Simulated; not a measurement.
Tuning the range parameter of LC-ωPBE so that −HOMO meets the ionisation energy; basis def2-SVP. System: Ti(OiPr)2Cl2 (C₆H₁₄Cl₂O₂Ti). The state is a singlet with charge 0. Geometry: PBE-D4/def2-SVP. The ionised state is a doublet.

Geometry of the singlet:

Cartesian coordinates in Å:
```
Ti -0.263 0.868 1.321
O 1.249 0.066 0.916
C 1.993 -1.135 0.748
C 1.067 -2.251 0.261
C 2.692 -1.464 2.066
H 2.758 -0.923 -0.037
H 0.286 -2.458 1.022
H 1.640 -3.183 0.084
H 0.566 -1.966 -0.686
H 3.350 -0.629 2.377
H 1.938 -1.629 2.863
H 3.310 -2.378 1.963
O -1.439 0.567 0.048
C -1.884 0.780 -1.286
C -0.678 0.978 -2.207
C -2.848 1.966 -1.294
H -2.430 -0.145 -1.588
H -0.112 1.884 -1.905
H -1.006 1.103 -3.258
H 0.005 0.106 -2.158
H -3.703 1.777 -0.615
H -2.325 2.881 -0.950
H -3.243 2.142 -2.315
Cl 0.064 3.071 1.400
Cl -0.989 -0.029 3.227
```

```tsv
ω (1/bohr)	HOMO (eV)	LUMO (eV)	vertical IE (eV)	HOMO + IE (eV)
0.1	-8.23	-1.48	9.24	1.01
0.2	-9.41	-0.64	9.71	0.30
0.3	-10.32	-0.25	10.22	-0.10
```

(1) Estimate the row for 0.15 bohr⁻¹.

(2) Where does the tuning condition hold?

Results:

(1) 
```csv
ω (1/bohr),HOMO (eV),LUMO (eV),vertical IE (eV),HOMO + IE (eV)
0.15,-8.86,-0.99,9.46,0.60
```

(2) Near ω = 0.28 bohr⁻¹, by linear interpolation.

Time and hardware: 8 timed runs behind this (inputs of 25 atoms) needed 4.5 to 16 s of wall time each (median 6.8 s), on one NVIDIA H100 GPU, with 2 threads of AMD EPYC 7R13. The hosts and some GPUs were shared, so the times are rough. The program was a development build.
